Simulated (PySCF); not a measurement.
Geometry:
| atom | x (Å) | y (Å) | z (Å) |
| --- | --- | --- | --- |
| C1 | 2.779 | 0.463 | -0.963 |
| C2 | 1.710 | 0.850 | 0.016 |
| O3 | 1.398 | 1.991 | 0.255 |
| C4 | 0.974 | -0.303 | 0.684 |
| P5 | -0.205 | -1.064 | -0.484 |
| O6 | 0.433 | -1.778 | -1.635 |
| C7 | -1.723 | -1.496 | 0.361 |
| C8 | -1.770 | -0.195 | -0.506 |
| C9 | -2.065 | 1.145 | 0.117 |
| H10 | 3.159 | 1.353 | -1.479 |
| H11 | 3.605 | -0.040 | -0.434 |
| H12 | 2.369 | -0.270 | -1.678 |
| H13 | 1.664 | -1.114 | 0.967 |
| H14 | 0.443 | 0.067 | 1.571 |
| H15 | -1.777 | -1.368 | 1.448 |
| H16 | -2.299 | -2.351 | -0.008 |
| H17 | -2.287 | -0.370 | -1.460 |
| H18 | -1.487 | 1.310 | 1.037 |
| H19 | -3.134 | 1.226 | 0.371 |
| H20 | -1.812 | 1.962 | -0.573 |

Geometry: PBE0-D3(BJ)/def2-SVP; GIAO shifts from PySCF 2.14, gas phase, non-relativistic, averaged over equivalent atoms.

At WP04/pcSseg-1 (215 basis functions, 29 s wall time on 1 thread of an Intel Xeon 6975P-C, shared host):
| atoms | δ (ppm) |
| --- | --- |
| C2 | 208.3 |
| C4 | 45.1 |
| C1 | 34.1 |
| C8 | 21.8 |
| C7 | 20.0 |
| C9 | 18.5 |
| O3 | 650.1 |
| O6 | 55.4 |
| P5 | -52.0 |
| H13 | 3.21 |
| H10/H11/H12 | 2.55 |
| H16 | 1.83 |
| H14 | 1.81 |
| H17 | 1.70 |
| H18/H19/H20 | 1.22 |
| H15 | 0.58 |

Referencing at the same level of theory: TMS for $^{13}$C (172.44 ppm) and $^{1}$H (31.56 ppm); $^{17}$O (317.54 ppm) vs H2O; $^{31}$P (299.29 ppm) vs H3PO4.

Estimate the result of repeating the calculation with PBE0/pcSseg-1.

## Answers


| atoms | δ at PBE0/pcSseg-1 | change |
| --- | --- | --- |
| C2 | 205.6 | -2.7 |
| C4 | 44.9 | -0.2 |
| C1 | 34.0 | -0.1 |
| C8 | 19.6 | -2.2 |
| C7 | 19.4 | -0.6 |
| C9 | 17.2 | -1.3 |
| O3 | 687.0 | +36.9 |
| O6 | 59.2 | +3.8 |
| P5 | -64.9 | -12.9 |
| H13 | 3.34 | +0.13 |
| H10/H11/H12 | 2.58 | +0.03 |
| H16 | 1.90 | +0.07 |
| H14 | 1.81 | +0.00 |
| H17 | 1.76 | +0.06 |
| H18/H19/H20 | 1.21 | -0.01 |
| H15 | 0.47 | -0.11 |

Scale: TMS for $^{13}$C (σ = 184.41 ppm), $^{1}$H (σ = 31.27 ppm); $^{17}$O (σ = 334.56 ppm) against H2O; $^{31}$P (σ = 310.13 ppm) against H3PO4 (reference shieldings calculated alike).

The largest change is at O3 (ketone oxygen). Cost: 215 basis functions, 35 s wall time on 1 thread of an Intel Xeon 6975P-C, shared host. The order of the carbon signals is the same at both levels.

Unscaled 17O shifts of doubly bonded oxygen tend to come out too high, by tens of ppm or more. Experimental scales use liquid or dissolved standards, which lie at an offset from isolated H2O (liquid H2O: subtract about 36 ppm) and H3PO4.
